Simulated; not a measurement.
```yaml
crystal:
  periodic: [false, false, false]
  atoms:
    - {symbol: O, position_ang: [-1.781639, 1.210210, 0.070083]}
    - {symbol: C, position_ang: [-1.311888, 0.497779, -0.912397]}
    - {symbol: Cl, position_ang: [0.707389, 1.396552, -1.717735]}
    - {symbol: Al, position_ang: [0.350074, -0.635741, -0.792243]}
    - {symbol: Si, position_ang: [1.311828, -0.801948, 1.452217]}
    - {symbol: H, position_ang: [-2.382871, 1.911036, -0.220692]}
    - {symbol: H, position_ang: [-1.801775, 0.683616, -1.874866]}
    - {symbol: H, position_ang: [0.375784, -1.787514, -1.883975]}
    - {symbol: H, position_ang: [0.738074, -1.943899, 2.225975]}
    - {symbol: H, position_ang: [2.788312, -1.016264, 1.413505]}
    - {symbol: H, position_ang: [1.072110, 0.429171, 2.260727]}
basis:
  gaussian: {orbitals: STO-3G}
hamiltonian: {xc: {name: HF}}
correlation: {method: mp2, frozen_orbitals: {O: 9}}
output: {forces: true}
```

```sh
$ dft run in.yaml --threads 4 --pin off --events-out ev --progress --plain --max-ram 10444MiB
```

(1) How does the program answer? (Best estimate.)

Answers

(1) The calculation gave: The program refused the input.
```
Functional definition: HF
Error: "frozen_orbitals" has no count for C
```
